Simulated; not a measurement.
Sc8+, configuration [Ne] 3s2 3p1.

Calculated with a radial shooting solver on a logarithmic mesh with Libxc functionals: non-relativistic Kohn-Sham, PBE, spin-polarised, spherical densities, point nucleus; open shells are filled with parallel spins first.

Energy parts (eV):
total: -20075.570
kinetic: 20062.623
electron-nucleus: -45326.487
Hartree: 6112.703
exchange-correlation: -924.409

Orbitals (lengths in bohr, moments of r in powers of bohr; r(max) is where P^2 peaks; r(90%) holds 90 % of the orbital's charge):
\begin{tabular}{lrrrrr}
orbital & occ. & eigenvalue (eV) & <r^2> & r(90%) & r(max) \\ \hline
1s up & 1 & -4545.550 & 0.007266 & 0.131 & 0.04835 \\
1s down & 1 & -4545.076 & 0.007265 & 0.131 & 0.04835 \\
2s up & 1 & -634.7158 & 0.1394 & 0.533 & 0.2848 \\
2s down & 1 & -634.2623 & 0.1393 & 0.533 & 0.2849 \\
2p up & 3 & -554.2737 & 0.1149 & 0.502 & 0.2319 \\
2p down & 3 & -553.6517 & 0.1148 & 0.502 & 0.2320 \\
3s up & 1 & -191.9091 & 1.025 & 1.39 & 0.8695 \\
3s down & 1 & -188.9798 & 1.030 & 1.39 & 0.8686 \\
3p up & 1 & -169.1544 & 1.071 & 1.43 & 0.8741 \\
3p down & 0 & -166.3059 & 1.078 & 1.44 & 0.8732 \\
\end{tabular}

The highest occupied level is 3p up at -169.15 eV. The electron density at the nucleus is 6217 e/bohr^3. Virial ratio -V/T = 2.00065. The spin density at the nucleus is -0.3241 e/bohr^3 (1s -0.3789, 2s 0.0435, 3s 0.0113), a Fermi contact field of -17 T. Summed over all electrons, <r^2> = 4.109 bohr^2, which gives a Langevin (diamagnetic) susceptibility term of -3.25 x 10^-6 cm^3/mol. Spin moment in Bohr magnetons: 1.

The run behind this took 0.06 s of wall time on one thread (processor not recorded).
